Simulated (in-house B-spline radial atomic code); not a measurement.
## RPA and G0W0 on LC-wPBE: the darmstadtium ion Ds⁴⁺

Configuration [Rn] 5f14 6d5 7s1, highest spin, mean-field start LC-wPBE. Computed with an all-electron radial atomic-structure program (B-spline basis): all electrons, scalar-relativistic (spin-free one-electron X2C), finite nucleus, each spin shell either full or empty, empty states to l = 9 with an (l + 1/2)⁻⁴ tail; G0W0 by contour deformation at full frequency.

The configuration is carried over from the isoelectronic series.

Without the two-electron picture change, the correlation of inner shells comes somewhat too large for so heavy an element.

RPA overbinds a lone outer s electron by self-correlation, and G0W0 tends to as well.

Command:
```bash
python run_gw.py task.json out
```
Settings (radii: box in bohr, nucleus in fm):
```
Z                        110
electrons                106
configuration            [Rn] 5f14 6d5 7s1
hamiltonian              x2c
method                   lc_wpbe
lmax                     9
rms_radius               6.05221
spin_polarised           True
box_radius               11.96
intervals                66
ion_configuration        [Rn] 5f14 6d5
```

Run time, properties included: 47 s on 1 thread of Arm Neoverse N1, with other jobs on the host.

Energies (hartree):

```csv
term,value
mean-field total,-44774.02119
Hartree-Fock functional on these orbitals,-44758.59850
direct second order,-11.507
second-order exchange,2.7795
SOSEX correction,2.6498
```

Task: What is the RPA correlation energy, and what remains with SOSEX?

Result: RPA gives -10.246 hartree (-2.63 eV per electron); RPA + SOSEX gives -7.5964, and the second-order doubles -8.727 hartree (no singles). RPA lacks exchange-type terms and so overcorrelates at short range.

Quasi-particle levels (eV):

```csv
level,occupied,mean field,Σx - vxc,Σc,QP weight,G0W0
7s up,yes,-51.78,-0.30,?,?,?
6d up,yes,-56.05,-2.17,-0.55,0.965,-58.77
6p down,yes,-105.09,-4.02,-0.26,0.951,-109.38
6d down,no,-42.20,3.94,-3.10,0.965,-41.36
```

G0W0 = mean field + (Σx - vxc) + Σc, with Σc (partial-wave tail included) taken at the quasi-particle energy. Only the outer levels were computed. Levels of low weight are left out.

Task: Where does G0W0 put 7s up?

Result: At -53.60 eV, with Σc = -1.52 eV and a quasi-particle weight of 0.975.

Task: What does it cost to remove one electron (to [Rn] 5f14 6d5) by differences of total energies, each species on its own start (correlation terms add to the Hartree-Fock functional)?

Result: LC-wPBE 52.55 eV, Hartree-Fock functional 51.67 eV, + RPA 53.27 eV, + RPA + SOSEX 52.78 eV, + second order 53.69 eV.
